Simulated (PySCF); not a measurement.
Calculation: PySCF with TPSSh-D3(BJ)/def2-TZVP // r2SCAN-D4/def2-SVP. Isolated molecules, 0 K electronic values unless said otherwise. One relaxed conformer stands for a flexible species; it need not be the lowest. 

Reference species: [Zr(OCH3)3(Br)] (neutral, multiplicity 1).

```json
{
 "mean_distance_from_the_central_atom_to_its_bonded_neighbours": "2.078 Å",
 "HOMO–LUMO gap": "6.44 eV"
}
```

Changed species: [Zr(OCH3)4] (0 of 4 OCH3 replaced by Br; the reference has 1 of 4 OCH3 replaced by Br).

What does the change do to the mean distance from the central atom to its bonded neighbours and HOMO–LUMO gap?

the mean distance from the central atom to its bonded neighbours falls by 0.139 Å, to 1.939 Å; the HOMO–LUMO gap increases by 0.19 eV, to 6.63 eV.
